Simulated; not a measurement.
**Which method gave which barrier?**

Saddle point of CH₅BF₂, closed shell (CH₃BF₂ ([CH3][B]([F])[F]) + H₂ → BHF₂ ([F][BH][F]) + CH₄; bonds formed: B1–H6, C2–H5; bonds broken: B1–C2, H5–H6), PBE0-D4/def2-TZVP structure:

B1  (-0.231, -0.774, 0.273)
C2  (0.042, 0.854, -0.324)
F3  (-0.697, -1.546, -0.736)
F4  (-0.934, -0.710, 1.428)
H5  (0.901, -0.196, 0.173)
H6  (1.012, -1.186, 0.568)
H7  (-1.027, 0.991, -0.512)
H8  (0.362, 1.603, 0.400)
H9  (0.572, 0.964, -1.271)
(Å)

Program: an electronic-structure code. Basis: def2-TZVPP, with def2-QZVPP for the basis limit. Cores are frozen in the correlated methods. Extrapolation: Hartree–Fock as exp(−7.88 √X), correlation as X^−2.97. Four methods, as single points on the PBE0-D4 structures, gave these electronic barriers from the start structure: 1.316, 1.853, 2.110, 2.779 eV.

The methods were, in alphabetical order, HF, MP2, r2SCAN-D4, SPW92. Which gave which? (A judgement: the text doesn't fix the answer.)

The calculation gives: SPW92 1.316; r2SCAN-D4 1.853; MP2 2.110; HF 2.779 eV. For comparison, CCSD(T) at an estimated basis limit (MP2 extrapolated from triple and quadruple zeta, plus CCSD(T) − MP2 in triple zeta) gives 2.135 eV.

The T1 diagnostic stays at or below 0.013. The start structure is not quite a true minimum (one mode of 79i cm⁻¹).

Labels in which every atom is bracketed show which atoms are joined, not bond orders.

For scale, one of the runs: CCSD(T)/def2-TZVPP, 194 basis functions, launched by `dft run in.yaml --threads 4 --pin off --events-out ev --progress --plain --max-ram 9574MiB`. The run took 53 s on 4 CPU threads of an Arm Neoverse V1 (shared host), with 2.4 GiB of host memory at its peak.
